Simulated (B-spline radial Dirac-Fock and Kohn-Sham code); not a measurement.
**Auger decay of the L3 hole in Cm⁴⁺**

System: curium as Cm⁴⁺, configuration 1s2 2s2 2p6 3s2 3p6 3d10 4s2 4p6 4d10 4f14 5s2 5p6 5d10 5f6 6s2 6p6.

The computed values come from an atomic code on a B-spline grid: independent-particle radiative and Coulomb Auger rates from relativistic LDA hole-state orbitals, with Dirac-Fock energies. Kinetic energies are configuration averages from the vacuum level; the two-hole energies are estimated from single-hole states.

```csv
transition,kinetic energy (eV),width (meV),share (%)
L3-M1M3,7642.1,150,3.1
L3-M2M3,8026.9,258,5.4
L3-M3M3,9131.7,280,5.8
L3-M3M4,9744.3,320,6.6
L3-M3M5,9966.7,398,8.3
L3-M4M5,10567.7,854,17.7
L3-M5M5,10787.0,528,11.0
L3-M4N5,13768.0,140,2.9
L3-M5N4,13928.2,170,3.5
L3-M5N5,13984.5,199,4.1
```

The listed channels hold 68 % of the non-radiative rate. Summed by principal shells, of 4.82 eV in all: LMM 62.4 %, LMN 27.5 %, LMO 5.5 %, LNN 2.8 %, LNO 1.1 %, LMP 0.4 %.
